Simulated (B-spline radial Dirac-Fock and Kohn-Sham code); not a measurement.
## K-shell conversion coefficients of No against transition energy

The computed values come from a radial B-spline solver: a Dirac-Hartree-Slater potential of the neutral atom with a Latter tail (no hole, which puts coefficients of high multipoles low close above an edge), finite nucleus with surface currents. Subshells within 1 keV of threshold and pair formation are left out.

| energy (keV) | E2 | E3 | E4 | M3 | M4 | M5 |
| --- | --- | --- | --- | --- | --- | --- |
| 200 | 0.126 | 0.190 | 0.261 | 22.5 | 26.2 | 29.2 |
| 221 | 0.120 | 0.216 | 0.360 | 18.1 | 25.0 | 33.7 |
| 243 | 0.111 | 0.223 | 0.418 | 14.4 | 21.9 | 33.0 |
| 274 | 0.0975 | 0.216 | 0.442 | 10.4 | 17.1 | 28.3 |
| 375 | 0.0640 | 0.156 | 0.347 | 4.12 | 7.29 | 13.1 |
| 414 | 0.0553 | 0.136 | 0.301 | 3.05 | 5.40 | 9.67 |
| 443 | 0.0500 | 0.123 | 0.271 | 2.49 | 4.38 | 7.81 |
| 484 | 0.0437 | 0.107 | 0.233 | 1.90 | 3.32 | 5.86 |
| 500 | 0.0415 | 0.101 | 0.221 | 1.72 | 3.00 | 5.27 |
| 844 | 0.0180 | 0.0411 | 0.0802 | 0.369 | 0.585 | 0.928 |
| 875 | 0.0170 | 0.0385 | 0.0746 | 0.333 | 0.524 | 0.826 |
| 1000 | 0.0137 | 0.0303 | 0.0570 | 0.229 | 0.352 | 0.539 |
| 1060 | 0.0124 | 0.0272 | 0.0507 | 0.195 | 0.297 | 0.448 |
| 1230 | 0.00967 | 0.0208 | 0.0375 | 0.130 | 0.193 | 0.284 |
| 2000 | 0.00418 | 0.00850 | 0.0142 | 0.0370 | 0.0517 | 0.0702 |

Q: How fast do they fall between 1060 and 2000 keV?

A: As powers of the energy: E2 E^-1.71, E3 E^-1.83, E4 E^-2.00, M3 E^-2.62, M4 E^-2.75, M5 E^-2.92. Within one type (E or M) the higher multipoles fall faster.
